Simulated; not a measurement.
Q: Charge is removed step by step from the 3p up level of neutral aluminium, starting from [Ne] 3s2 3p(up 1, down 0). Code: a radial shooting solver on a logarithmic mesh with Libxc functionals. Model: non-relativistic Kohn-Sham, PBE, spin-polarised, spherical densities, point nucleus. At the starting occupation the eigenvalue is -3.018 eV. Estimate the energy to remove one whole electron from this level, the eigenvalue at the end, and how far E(n) bends from a straight line.

A: Delta-SCF 5.964 eV; final eigenvalue -9.065 eV; the deviation from the straight line is -0.759 eV at 0.5 electron removed, the largest on the grid computed. Slater's transition state (half an electron removed) gives 5.925 eV. Integrating minus the eigenvalue over the occupation (Janak's theorem) gives 5.964 eV. The mean slope of the eigenvalue, de/dn, is 6.05 eV per electron. Ionisation energy of Al in the NIST Atomic Spectra Database: 5.986 eV (measured).

Run times: 5 timed runs behind this took 0.1 to 0.11 s of wall time each (median 0.1 s), on one thread (processor not recorded).
